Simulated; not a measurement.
Reaction (ligand exchange at the Al–C bond): `[AlH2][C@H]1[SiH2][Si@@H]1S` + `NCN` → `NC[NH][AlH2]` + `S[SiH]1C[SiH2]1`

Computed with an electronic-structure code on PBE0-D4/def2-TZVP structures; ΔE is electronic, products minus reactants. CCSD(T)/CBS is the MP2 limit (def2-TZVPP, def2-QZVPP) plus CCSD(T) − MP2 in def2-TZVPP, frozen cores. Functionals use def2-TZVPP. B3LYP here is the variant with VWN-RPA as its local correlation; programs differ in this. One conformer a species, not always the lowest.

`[AlH2][C@H]1[SiH2][Si@@H]1S`:

Cartesian coordinates in Å:
```
Al 2.018 0.797 0.434
C 0.198 0.636 -0.175
Si -0.230 -0.782 -1.368
Si -0.792 -0.658 0.783
S -2.753 -0.185 1.469
H 2.667 2.228 0.653
H 2.840 -0.529 0.730
H -0.249 1.613 -0.360
H -1.280 -0.449 -2.362
H 0.889 -1.539 -1.981
H -0.103 -1.315 1.919
H -3.204 0.184 0.258
```

`NCN`:

```xyz
9

N     1.094   -0.364   -0.685
C     0.251   -0.069    0.445
N    -1.155    0.106    0.097
H     0.671   -1.101   -1.238
H     1.186    0.445   -1.287
H     0.690    0.799    0.957
H     0.304   -0.909    1.144
H    -1.736    0.095    0.927
H    -1.305    0.997   -0.361
```

`NC[NH][AlH2]`:

Z-matrix (Å, degrees):
```
C
N 1 1.438
N 1 1.452 2 110.6
H 1 1.101 2 107.5 3 -125.1
H 1 1.099 2 111.4 3 118.4
Al 2 1.770 1 128.5 3 123.3
H 2 1.012 1 110.5 3 -54.5
H 3 1.013 1 111.0 2 172.2
H 3 1.013 1 110.3 2 -68.2
H 6 1.585 2 117.4 1 -0.7
H 6 1.583 2 117.8 1 179.5
```

`S[SiH]1C[SiH2]1`:

Z-matrix (Å, degrees):
```
Si
C 1 1.892
Si 1 2.244 2 53.9
S 1 2.126 2 117.4 3 -106.4
H 1 1.482 2 115.5 3 113.6
H 2 1.089 1 116.9 3 -112.0
H 2 1.088 1 117.2 3 111.5
H 3 1.482 1 122.0 2 101.0
H 3 1.481 1 121.3 2 -101.3
H 4 1.346 1 95.6 2 -77.1
```

```json
{"level": "PBE-D4", "ΔE (kJ/mol)": "-53.3", "difference from CCSD(T)/CBS": "0.6"}
{"level": "r2SCAN-D4", "ΔE (kJ/mol)": "-56.5", "difference from CCSD(T)/CBS": "-2.6"}
{"level": "PBE0-D4", "ΔE (kJ/mol)": "-51.4", "difference from CCSD(T)/CBS": "2.5"}
{"level": "B3LYP-D4", "ΔE (kJ/mol)": "-61.0", "difference from CCSD(T)/CBS": "-7.1"}
{"level": "ωB97X-V", "ΔE (kJ/mol)": "-57.4", "difference from CCSD(T)/CBS": "-3.5"}
{"level": "ωB97M-V", "ΔE (kJ/mol)": "-56.3", "difference from CCSD(T)/CBS": "-2.4"}
{"level": "B2PLYP", "ΔE (kJ/mol)": "-62.1", "difference from CCSD(T)/CBS": "-8.2"}
{"level": "PBE", "ΔE (kJ/mol)": "-56.1", "difference from CCSD(T)/CBS": "-2.2"}
{"level": "r2SCAN", "ΔE (kJ/mol)": "-57.2", "difference from CCSD(T)/CBS": "-3.3"}
{"level": "PBE0", "ΔE (kJ/mol)": "-54.0", "difference from CCSD(T)/CBS": "-0.1"}
{"level": "B3LYP", "ΔE (kJ/mol)": "-65.6", "difference from CCSD(T)/CBS": "-11.7"}
{"level": "HF/def2-TZVPP", "ΔE (kJ/mol)": "-63.5", "difference from CCSD(T)/CBS": "-9.6"}
{"level": "MP2/def2-TZVPP", "ΔE (kJ/mol)": "-54.7", "difference from CCSD(T)/CBS": "-0.8"}
{"level": "SCS-MP2/def2-TZVPP", "ΔE (kJ/mol)": "-57.9", "difference from CCSD(T)/CBS": "-4.0"}
{"level": "CCSD/def2-TZVPP", "ΔE (kJ/mol)": "-58.0", "difference from CCSD(T)/CBS": "-4.1"}
{"level": "CCSD(T)/def2-TZVPP", "ΔE (kJ/mol)": "-56.0", "difference from CCSD(T)/CBS": "-2.1"}
{"level": "HF/def2-QZVPP", "ΔE (kJ/mol)": "-63.9", "difference from CCSD(T)/CBS": "-10.0"}
{"level": "MP2/def2-QZVPP", "ΔE (kJ/mol)": "-53.6", "difference from CCSD(T)/CBS": "0.3"}
{"level": "SCS-MP2/def2-QZVPP", "ΔE (kJ/mol)": "-57.0", "difference from CCSD(T)/CBS": "-3.1"}
{"level": "HF/CBS(def2)", "ΔE (kJ/mol)": "-63.9", "difference from CCSD(T)/CBS": "-10.0"}
{"level": "MP2/CBS(def2)", "ΔE (kJ/mol)": "-52.6", "difference from CCSD(T)/CBS": "1.3"}
{"level": "CCSD/CBS(def2)", "ΔE (kJ/mol)": "-55.9", "difference from CCSD(T)/CBS": "-2.0"}
{"level": "CCSD(T)/CBS", "ΔE (kJ/mol)": "-53.9", "difference from CCSD(T)/CBS": "0"}
```

Largest T1 diagnostic among the species: 0.013.

The D4 term adds +4.6 kJ/mol with B3LYP and +2.6 kJ/mol with PBE0; it sums over pairs of atoms, weighted by their polarisabilities, and B3LYP, whose exchange is more repulsive, gets the larger term. In def2-TZVPP, CCSD(T) changes the Hartree–Fock value by +7.6 kJ/mol (the triples alone add +2.0 kJ/mol) and MP2 changes it by +8.8 kJ/mol.

CCSD(T)/CBS has its own doubt, a few kJ/mol and more with outer-core shells, so smaller differences from it don't rank the levels.

Wall times of runs on species here (9 to 12 atoms): PBE-D4/def2-TZVPP single point (4 runs), 1.9 to 3.9 s each on 2 to 4 threads; B3LYP-D4/def2-TZVPP single point (4 runs), 2.6 to 8.5 s each on 2 to 4 threads; B97M-V/def2-TZVPP single point (3 runs), 7.5 to 14 s each on 2 threads; wB97M-V/def2-TZVPP single point (4 runs), 8 to 19 s each on 2 to 4 threads; PBE0-D4/def2-TZVP relaxation (4 runs), 14 to 54 s each on 2 to 4 threads; CCSD(T)/def2-TZVPP single point (4 runs), 33 s to 8.6 min each on 2 to 4 threads. They ran on AMD EPYC 7B13 or Arm Neoverse V1. The hosts were shared, and the program was a development build.
